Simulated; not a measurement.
Ac39+, 50 electrons, occupied as [Kr] 4d10 4f4.

Method: scalar-relativistic Kohn-Sham, r2SCAN, spin-polarised, spherical densities, finite nucleus; open shells are filled with parallel spins first (spin-orbit coupling, left out, can overturn this in heavy ions); meta-GGA in the generalised Kohn-Sham scheme; Fermi nuclear charge, rms radius 5.6697 fm; computed with a radial shooting solver on a logarithmic mesh with Libxc functionals.

Energy parts (eV):
part                       energy
total                  -675229.77
kinetic                 786671.04
electron-nucleus      -1620787.50
Hartree                 169280.43
exchange-correlation    -10393.74

Orbitals (lengths in bohr, moments of r in powers of bohr; r(90%) holds 90 % of the orbital's charge):
orbital  occ.  eigenvalue (eV)      <r^2>       <r^4>      <r>  r(90%)
1s up       1        -108675.1  0.0002873   2.336e-07  0.01433  0.0265
1s down     1        -108675.1  0.0002873   2.336e-07  0.01433  0.0265
2s up       1        -21368.91   0.004309  0.00003248  0.06020  0.0939
2s down     1        -21368.77   0.004309  0.00003247  0.06019  0.0939
2p up       3        -18200.02   0.003791  0.00002867  0.05562  0.0909
2p down     3        -18199.85   0.003791  0.00002866  0.05562  0.0909
3s up       1        -6497.576    0.02735    0.001124   0.1546   0.227
3s down     1        -6489.085    0.02730    0.001120   0.1544   0.227
3p up       3        -5604.414    0.02890    0.001301   0.1578   0.236
3p down     3        -5595.548    0.02884    0.001296   0.1577   0.236
3d up       5        -4792.871    0.02397   0.0009937   0.1433   0.221
3d down     5        -4786.076    0.02390   0.0009878   0.1431   0.221
4s up       1        -2654.009     0.1173     0.01927   0.3228   0.458
4s down     1        -2642.716     0.1176     0.01940   0.3234   0.459
4p up       3        -2341.660     0.1311     0.02439   0.3403   0.487
4p down     3        -2331.202     0.1315     0.02457   0.3410   0.488
4d up       5        -2023.078     0.1351     0.02693   0.3437   0.502
4d down     5        -2012.330     0.1357     0.02718   0.3445   0.503
4f up       4        -1706.695     0.1187     0.02248   0.3228   0.484
4f down     0        -1693.612     0.1194     0.02281   0.3237   0.485
5s up       0        -1397.070     0.3777      0.1916   0.5819   0.808
5s down     0        -1390.443     0.3794      0.1934   0.5831   0.810
5p up       0        -1267.375     0.4264      0.2452   0.6173   0.860
5p down     0        -1260.999     0.4288      0.2482   0.6190   0.863
5d up       0        -1128.819     0.4675      0.2994   0.6441   0.907
5d down     0        -1122.579     0.4711      0.3042   0.6465   0.911

The highest occupied level is 4f up at -1706.7 eV. The density falls to 0.001 e/bohr^3 at r = 1.00 bohr. For comparison, the ionisation energy in NIST's Atomic Spectra Database is 1750 eV (theoretical). In exact Kohn-Sham theory the highest level is minus the ionisation energy, but local and semilocal functionals leave it too shallow, through self-interaction and a potential that decays too fast; potentials with the right tail come closer. Spin moment in Bohr magnetons: 4.

The run behind this needed 0.18 s of wall time on one thread of Arm Neoverse V2. The host was shared with other jobs, which can slow a run.
